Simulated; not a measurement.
Results of a calculation; reference values are marked as such.
All-electron atom: neutral actinium in [Rn] 6d1 7s2. Code: a radial shooting solver on a logarithmic mesh with Libxc functionals. Model: non-relativistic Kohn-Sham, TPSS, spin-polarised, spherical densities, point nucleus; open shells are filled with parallel spins first (spin-orbit coupling, left out, can overturn this in heavy ions); meta-GGA in the generalised Kohn-Sham scheme; relativity is left out, which matters for an element this heavy.

Unscreened Slater integrals over Kohn-Sham orbitals (eV). They are taken over the spin-up orbitals.

\begin{tabular}{lr}
integral & value \\ \hline
F0(7s,7s) & 5.0426 \\
F0(7s,6d) & 5.8409 \\
G2(7s,6d) & 1.6276 \\
F0(7s,6p) & 6.2458 \\
G1(7s,6p) & 0.40643 \\
F0(7s,6s) & 6.3163 \\
G0(7s,6s) & 0.23552 \\
F0(6d,6d) & 7.8836 \\
F2(6d,6d) & 4.0766 \\
F4(6d,6d) & 2.6830 \\
F0(6d,6p) & 9.2954 \\
F2(6d,6p) & 4.4031 \\
G1(6d,6p) & 4.9209 \\
G3(6d,6p) & 3.0682 \\
F0(6d,6s) & 9.5610 \\
G2(6d,6s) & 3.1428 \\
F0(6p,6p) & 12.031 \\
F2(6p,6p) & 6.6081 \\
F0(6p,6s) & 12.699 \\
G1(6p,6s) & 8.7099 \\
F0(6s,6s) & 13.529 \\
\end{tabular}

Derived for the open shells (J is the average intra-shell exchange parameter used in DFT+U). 6d: Racah B = F2/49 - 5 F4/441 = 0.05278 eV, C = 35 F4/441 = 0.2129 eV, C/B = 4.03, F4/F2 = 0.658, J = (F2 + F4)/14 = 0.4828 eV.

Run time: the calculation behind this needed 3.9 s (wall time) on one thread (processor not recorded).
